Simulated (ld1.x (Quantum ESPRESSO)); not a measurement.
## Pseudopotential generation for platinum: ultrasoft, BP86, scalar-relativistic.

```
Element                 : Pt (Z = 78)
Generator               : ld1.x (Quantum ESPRESSO) 7.5
Type                    : ultrasoft
Functional              : BP86
Relativity              : scalar-relativistic
Frozen core             : [Kr] 4d10
Valence charge          : 32
Reference configuration : 4f14 5s2 5p6 5d8 6s0 6p0 (charge +2)
Partial waves           : 5s (bound): rcut 1.20, rcutus 1.55 bohr; 6s (bound, empty): rcut 1.20, rcutus 1.55 bohr; 5p (bound): rcut 1.70, rcutus 2.00 bohr; 6p (bound, empty): rcut 1.70, rcutus 2.00 bohr; 5d (bound): rcut 1.05, rcutus 1.30 bohr; 5d channel at 3.15 Ry: rcut 1.05, rcutus 1.30 bohr; 4f (bound): rcut 0.95, rcutus 1.05 bohr; 4f channel at -4.75 Ry: rcut 0.95, rcutus 1.05 bohr
Local potential         : all-electron potential smoothed inside 1.25 bohr (lloc = -1)
Core correction         : a·sin(br)/r model core, default radius (core density twice the valence density)
Augmentation charge     : built from norm-conserving waves at rcut, not smoothed further
```

All-electron outer shells of the reference configuration (BP86, scalar-relativistic, ld1.x):

| shell | level (eV) | outermost node (bohr) | outermost maximum (bohr) |
| --- | --- | --- | --- |
| 4p | -541.14 | 0.22 | 0.41 |
| 4d | -328.01 | 0.20 | 0.42 |
| 5s | -122.94 | 0.49 | 0.87 |
| 4f | -91.26 | – | 0.38 |
| 5p | -76.97 | 0.53 | 0.98 |
| 5d | -26.00 | 0.57 | 1.24 |
| 6s | -22.24 | 1.13 | 2.18 |
| 6p | -14.26 | 1.33 | 2.73 |

Results:

```
Configuration tests                       : test run stopped at test 4 of 7 (negative rho)
Lowest eigenvalue of the overlap operator : -0.35 (p channel); it is negative, so in a basis up to 400 Ry S is not positive definite and the file is unfit for use
```

A Bessel basis up to 400 Ry misses an occupied level by 1.72 Ry, so cutoffs and ghosts were not judged. Its overlap operator is not positive definite in a basis up to 400 Ry (lowest eigenvalue p -0.35), so the file is unfit for use: the generalised eigenproblem breaks down once the basis is large enough, and its test numbers describe a broken file.

Generation and tests took about 3 s on one core of a shared server CPU.
